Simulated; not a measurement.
The numbers below are computed, except where a source is named.
Mc, configuration [Rn] 5f14 6d10 7s2 7p3 (a chosen configuration; the ground configuration is not known).

Level of theory: scalar-relativistic Kohn-Sham, exchange-only LDA, spin-polarised, spherical densities, point nucleus; open shells are filled with parallel spins first (spin-orbit coupling, left out, can overturn this in heavy ions) (a radial shooting solver on a logarithmic mesh with Libxc functionals).

Energy parts (hartree):
part                    energy
total              -50619.9043
kinetic             70653.7512
electron-nucleus  -138349.2416
Hartree             17760.4164
exchange             -684.8304

Orbitals (lengths in bohr, moments of r in powers of bohr; <r^-3> diverges for s and p1/2):
| orbital | occ. | eigenvalue (hartree) | <1/r> | <r^-3> | <r> |
|---|---|---|---|---|---|
| 1s up | 1 | -7681.875 | 209.2 | - | 0.009183 |
| 1s down | 1 | -7681.874 | 209.2 | - | 0.009183 |
| 2s up | 1 | -1587.077 | 49.05 | - | 0.03873 |
| 2s down | 1 | -1587.076 | 49.05 | - | 0.03873 |
| 2p up | 3 | -1153.864 | 32.55 | 132800 | 0.04014 |
| 2p down | 3 | -1153.864 | 32.55 | 132800 | 0.04014 |
| 3s up | 1 | -427.8623 | 17.15 | - | 0.1018 |
| 3s down | 1 | -427.8619 | 17.15 | - | 0.1018 |
| 3p up | 3 | -313.0993 | 12.76 | 35400 | 0.1132 |
| 3p down | 3 | -313.0990 | 12.76 | 35400 | 0.1132 |
| 3d up | 5 | -250.1251 | 11.41 | 2961 | 0.1048 |
| 3d down | 5 | -250.1247 | 11.41 | 2961 | 0.1048 |
| 4s up | 1 | -123.9963 | 7.431 | - | 0.2173 |
| 4s down | 1 | -123.9958 | 7.431 | - | 0.2173 |
| 4p up | 3 | -87.05320 | 5.817 | 10400 | 0.2481 |
| 4p down | 3 | -87.05268 | 5.817 | 10400 | 0.2481 |
| 4d up | 5 | -63.14333 | 5.185 | 823.0 | 0.2564 |
| 4d down | 5 | -63.14281 | 5.185 | 823.0 | 0.2564 |
| 4f up | 7 | -41.43650 | 4.816 | 193.2 | 0.2426 |
| 4f down | 7 | -41.43601 | 4.816 | 193.2 | 0.2426 |
| 5s up | 1 | -33.21685 | 3.522 | - | 0.4264 |
| 5s down | 1 | -33.21600 | 3.522 | - | 0.4264 |
| 5p up | 3 | -20.83747 | 2.799 | 3048 | 0.5006 |
| 5p down | 3 | -20.83655 | 2.799 | 3048 | 0.5006 |
| 5d up | 5 | -12.02992 | 2.393 | 214.9 | 0.5627 |
| 5d down | 5 | -12.02874 | 2.393 | 214.9 | 0.5627 |
| 6s up | 1 | -6.54785 | 1.624 | - | 0.8556 |
| 6s down | 1 | -6.54563 | 1.624 | - | 0.8556 |
| 5f up | 7 | -4.04288 | 1.971 | 38.17 | 0.6565 |
| 5f down | 7 | -4.04134 | 1.972 | 38.17 | 0.6565 |
| 6p up | 3 | -3.10219 | 1.230 | 657.0 | 1.078 |
| 6p down | 3 | -3.09947 | 1.231 | 657.7 | 1.077 |
| 6d up | 5 | -0.75370 | 0.8743 | 29.37 | 1.485 |
| 6d down | 5 | -0.73804 | 0.8852 | 30.15 | 1.463 |
| 7s up | 1 | -0.67409 | 0.6239 | - | 2.062 |
| 7s down | 1 | -0.62646 | 0.6412 | - | 2.011 |
| 7p up | 3 | -0.15612 | 0.3773 | 49.67 | 3.317 |
| 7p down | 0 | -0.06582 | 0.3835 | 54.42 | 3.350 |

The highest occupied level is 7p up at -4.248 eV. The density falls to 0.001 e/bohr^3 at r = 4.96 bohr. Summed over all electrons, <r^2> = 96.70 bohr^2, which gives a Langevin (diamagnetic) susceptibility term of -76.6 x 10^-6 cm^3/mol.

Cost: the calculation behind this needed 0.4 s of wall time on one thread (processor not recorded).
